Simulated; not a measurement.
The numbers below are computed, except where a source is named.
Species: Sm5+. Configuration: [Kr] 4d10 4f3 5s2 5p5.75 5d0.25 (fractional occupations, a model configuration). Code: a radial shooting solver on a logarithmic mesh with Libxc functionals. Model: non-relativistic Kohn-Sham, RPBE, spin-unpolarised, spherical densities, point nucleus; relativity is left out, which matters for an element this heavy.

Normalised radial functions P(r) = r R(r), r in bohr:

r	4s
0.002285	0.1398
0.003072	0.1785
0.004131	0.2237
0.005598	0.2744
0.007526	0.3219
0.01012	0.3563
0.0136	0.3599
0.01829	0.3081
0.02479	0.1710
0.03333	-0.0538
0.04481	-0.3339
0.06024	-0.5607
0.081	-0.5598
0.1089	-0.1937
0.1476	0.4553
0.1984	0.8836
0.2668	0.5694
0.3587	-0.4551
0.4822	-1.3783
0.6483	-1.4412
0.8787	-0.8200
1.181	-0.2700
1.588	-0.0475
2.135	-0.0038
2.871	-0.0001
3.86	0.0000
5.231	0.0000
7.033	0.0000
9.456	0.0000

4s: eigenvalue -374.74 eV, 3 radial nodes at r = 0.0313, 0.120, 0.319 bohr, <r> = 0.607 bohr, 90 % of the charge inside 0.870 bohr.

The calculation behind this took 0.11 s of wall time on one thread (processor not recorded).
